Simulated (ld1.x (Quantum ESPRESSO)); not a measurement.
**magnesium: ultrasoft pseudisation with LDA (PZ), non-relativistic reference atom.**

ld1.x (Quantum ESPRESSO) 7.5 input, shortened:

```
&input
   title='Mg', zed=12., rel=0, dft='PZ', iswitch=3,
   config='[Ne] 3s1 3p1'
 /
 &inputp
   pseudotype=3, tm=.true., lloc=-1, rcloc=1.30,
   nlcc=.true., new_core_ps=.true., rcore=0.75,
   which_augfun='PSQ', rmatch_augfun_nc=.true.
 /
4
2S  1  0   2.00   0.00  1.35  1.40  0.0
3S  2  0   1.00   0.00  1.35  1.40  0.0
2P  2  1   6.00   0.00  1.15  1.35  0.0
3P  3  1   1.00   0.00  1.15  1.35  0.0
 &test
   configts(1)='2s2 2p6 3s1 3p1'
 /
```

All-electron outer shells of the reference configuration (LDA (PZ), non-relativistic, ld1.x):

| shell | level (eV) | outermost node (bohr) | outermost maximum (bohr) |
| --- | --- | --- | --- |
| 1s | -1253.07 | – | 0.09 |
| 2s | -81.04 | 0.18 | 0.55 |
| 2p | -48.79 | – | 0.48 |
| 3s | -5.76 | 0.90 | 2.47 |
| 3p | -2.13 | 0.95 | 3.33 |

Estimate the cutoffs (Ry, on a coarse ladder) from which the occupation-weighted sum of valence levels, in a spherical-Bessel basis at the reference potential, stays within 10 and 1 mRy of its value at 400 Ry.

60 Ry and 90 Ry.

What does a ghost test show?

No extra level below or beside the all-electron valence levels (s, p, d, f tested).

Is the overlap operator S = 1 + Σ q|β⟩⟨β| positive definite (Bessel basis up to 400 Ry)?

Yes: its lowest eigenvalue is 0.14 (p channel).

Which valence shell sets the plane-wave cutoff?

3p: its level needs 80 Ry to come within 1 mRy, against 50 Ry for 3s.

Test run stopped at test 4 of 9 (negative rho), 3 before it not solved. Not counted: 2s2 2p6 3s2 3p0 (solver errors, printed error -1263 eV); 2s2 2p6 3s1 3p0 (solver errors, printed error -1179 eV); 2s2 2p6 3s0 3p0 (solver errors, printed error -1085 eV).

The run behind this took 1.8 s (wall time) on one thread (processor not recorded).
